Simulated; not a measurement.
Reactions of CH4FInOS, SMILES `C[O][In]([F])[SH]`.

Program: an electronic-structure code. Geometries: PBE0-D4/def2-TZVP. ΔE: electronic, gas phase. CCSD(T)/CBS is the MP2 limit (def2-TZVPP, def2-QZVPP) plus CCSD(T) − MP2 in def2-TZVPP, frozen cores. This one scheme is used for every species, atoms too. Functionals use def2-TZVPP. B3LYP here is the variant with VWN-RPA as its local correlation; programs differ in this. Open shells (•) are unrestricted, without spin–orbit coupling. Spin–orbit coupling would lower the free atoms: a little for C, F, O, S; strongly for In. Elements past krypton have def2 core potentials. For In outer-core shells are correlated without core-valence functions, so the limit isn't a true one: a few kJ/mol of doubt a bond, and 10 to 20 or more in all where bonds break to atoms. One conformer a species, not always the lowest.

```
                                               reaction  PBE-D4 (kJ/mol)  PBE0-D4 (kJ/mol)  B3LYP-D4 (kJ/mol)  ωB97M-V (kJ/mol)
 `C[O][In]([F])[SH]` + H₂S → `C[O][In]([SH])[SH]` + H–F              -34               -41                -30               -31
   `C[O][In]([F])[SH]` + H–F → `C[O][In]([F])[F]` + H₂S               49                56                 46                47
   `C[O][In]([F])[SH]` → C• + F• + 4 H• + In• + O• + S•             3047              2961               2952              2991
`C[O][In]([F])[SH]` + H₂O → `[OH][In]([F])[SH]` + CH₃OH               -7                -8                 -7                -8
```

(1) Give the CCSD(T)/CBS values in the same order. (An estimate is asked.)

Largest T1 diagnostic: 0.017, for `C[O][In]([F])[F]`.

Results:

(1) Computed: -38, 53, 3006, -3 kJ/mol.

Wall times of runs on species here (2 to 10 atoms): PBE-D4/def2-TZVPP single point (8 runs), 0.2 to 3.3 s each; PBE0-D4/def2-TZVP vibrational analysis (7 runs), 0.8 s to 3.9 min each. They ran on 2 to 4 threads of various AMD EPYC, Arm Neoverse and Intel Xeon processors (where recorded). Some hosts were shared, and the program was a development build.
